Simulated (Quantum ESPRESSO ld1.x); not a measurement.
The numbers below are computed, except where a source is named.
Lr V, configuration [Xe] 4f14 5d10 5f13 6s1.75 6p6 7p0.25 (fractional occupations, a model configuration). Level of theory: Dirac Kohn-Sham, PW86 exchange with PBE correlation, spin-unpolarised, spherical densities, point nucleus; open shells fill j = l - 1/2 first (ld1.x of Quantum ESPRESSO 7.5).

Normalised radial functions P(r) = r R(r) (large component), r in bohr:

r           5d5/2    6s1/2
0.002319   0.0003   0.1478
0.003717   0.0011   0.1602
0.005912   0.0040   0.1426
0.009479   0.0139   0.0695
0.0152     0.0453  -0.0695
0.02417    0.1290  -0.2110
0.03875    0.3104  -0.1816
0.06162    0.5357   0.1326
0.09879    0.4637   0.3071
0.1571    -0.2753  -0.2158
0.2519    -0.7832  -0.3024
0.4038     0.3725   0.5962
0.6423     1.3956  -0.0856
1.03       0.7553  -1.1296
1.638      0.1245  -0.6153
2.626      0.0045  -0.0820
4.176      0.0000  -0.0019
6.694      0.0000  0.0000

5d5/2: eigenvalue -196.48 eV, 2 radial nodes at r = 0.137, 0.363 bohr, <r> = 0.713 bohr, 90 % of the charge inside 1.03 bohr. 6s1/2: eigenvalue -114.23 eV, 5 radial nodes at r = 0.0123, 0.0523, 0.135, 0.295, 0.625 bohr, <r> = 1.16 bohr, 90 % of the charge inside 1.64 bohr.

The calculation behind this took 1.2 s of wall time on one thread (processor not recorded).
